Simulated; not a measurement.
Values are calculated unless marked as measured or tabulated.
No+, configuration [Rn] 5f14 7s1.

Code: a radial shooting solver on a logarithmic mesh with Libxc functionals. Model: non-relativistic Kohn-Sham, TPSS, spin-polarised, spherical densities, point nucleus; open shells are filled with parallel spins first (spin-orbit coupling, left out, can overturn this in heavy ions); meta-GGA in the generalised Kohn-Sham scheme; relativity is left out, which matters for an element this heavy.

Energy parts (hartree):
total: -32793.5787
kinetic: 32787.6299
electron-nucleus: -77827.8745
Hartree: 12762.5798
exchange-correlation: -515.9139

Orbitals (lengths in bohr, moments of r in powers of bohr):
| orbital | occ. | eigenvalue (hartree) | <r^4> |
|---|---|---|---|
| 1s up | 1 | -4576.132 | 2.159e-07 |
| 1s down | 1 | -4576.131 | 2.159e-07 |
| 2s up | 1 | -810.1623 | 0.00003323 |
| 2s down | 1 | -810.1622 | 0.00003323 |
| 2p up | 3 | -786.4142 | 0.00002048 |
| 2p down | 3 | -786.4141 | 0.00002048 |
| 3s up | 1 | -210.9759 | 0.001034 |
| 3s down | 1 | -210.9759 | 0.001034 |
| 3p up | 3 | -199.1181 | 0.0008883 |
| 3p down | 3 | -199.1180 | 0.0008883 |
| 3d up | 5 | -177.0378 | 0.0005545 |
| 3d down | 5 | -177.0377 | 0.0005545 |
| 4s up | 1 | -55.98971 | 0.01848 |
| 4s down | 1 | -55.98959 | 0.01848 |
| 4p up | 3 | -50.30551 | 0.01860 |
| 4p down | 3 | -50.30538 | 0.01860 |
| 4d up | 5 | -39.68049 | 0.01830 |
| 4d down | 5 | -39.68036 | 0.01830 |
| 4f up | 7 | -24.81781 | 0.01618 |
| 4f down | 7 | -24.81769 | 0.01618 |
| 5s up | 1 | -12.27828 | 0.2967 |
| 5s down | 1 | -12.27814 | 0.2967 |
| 5p up | 3 | -9.93605 | 0.3478 |
| 5p down | 3 | -9.93587 | 0.3478 |
| 5d up | 5 | -5.76591 | 0.5227 |
| 5d down | 5 | -5.76560 | 0.5226 |
| 6s up | 1 | -1.71715 | 8.972 |
| 6s down | 1 | -1.71471 | 8.896 |
| 6p up | 3 | -1.09289 | 15.88 |
| 6p down | 3 | -1.08914 | 15.54 |
| 5f up | 7 | -0.79940 | 2.717 |
| 5f down | 7 | -0.79843 | 2.686 |
| 7s up | 1 | -0.29878 | 539.3 |
| 6d up | 0 | -0.27679 | 174.5 |
| 6d down | 0 | -0.26192 | 136.4 |
| 7p up | 0 | -0.20208 | 1197 |

The highest occupied level is 7s up at -8.130 eV. The density falls to 0.001 e/bohr^3 at r = 4.61 bohr.

Run on one thread of a shared host, so times are rough (Arm Neoverse V2): 0.3 s of CPU time, 0.3 s wall, 13 iterations on 2686 mesh points.
